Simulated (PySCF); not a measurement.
PySCF 2.14 output of an unrestricted M06-2X calculation on a single atom or ion in cc-pVDZ-X2C (9s8p6d4f1g, 100 functions), with scalar relativity by spin-free X2C-1e:

```
SCF conv_tol = 1e-09
number electrons alpha = 51  beta = 50
    Y. Zhao and D. G. Truhlar.,  Theor. Chem. Acc. 120, 215 (2008)
    Y. Zhao and D. G. Truhlar.,  Theor. Chem. Acc. 120, 215 (2008)
cycle= 1 E= -35649.4033920711  delta_E= -0.0247  |g|= 0.112  |ddm|= 0.802
cycle= 2 E= -35649.4021937244  delta_E= 0.0012  |g|= 0.145  |ddm|= 0.128
cycle= 3 E= -35649.4047623794  delta_E= -0.00257  |g|= 0.0198  |ddm|= 0.065
cycle= 4 E= -35649.4048174164  delta_E= -5.5e-05  |g|= 0.000599  |ddm|= 0.00987
cycle= 5 E= -35649.4048177724  delta_E= -3.56e-07  |g|= 0.000158  |ddm|= 0.00326
cycle= 6 E= -35649.4048177898  delta_E= -1.74e-08  |g|= 4.2e-05  |ddm|= 0.000705
cycle= 7 E= -35649.4048177914  delta_E= -1.64e-09  |g|= 3.17e-06  |ddm|= 0.000307
cycle= 8 E= -35649.4048177915  delta_E= -5.82e-11  |g|= 7.45e-07  |ddm|= 2.59e-05
converged SCF energy = -35649.4048177915  <S^2> = 0.75100461  2S+1 = 2.0010044
```

The run itself started from symmetry-adapted Hartree-Fock orbitals and held the occupation by maximum overlap, on a logarithmic radial grid, so the iterations belong to that start.

Which element, charge and spin multiplicity is this?

Md (mendelevium, neutral), multiplicity 2; the state was [Rn] 5f13 7s2, 2F determinant.

Spin-orbit coupling, absent here, splits the open shell strongly.
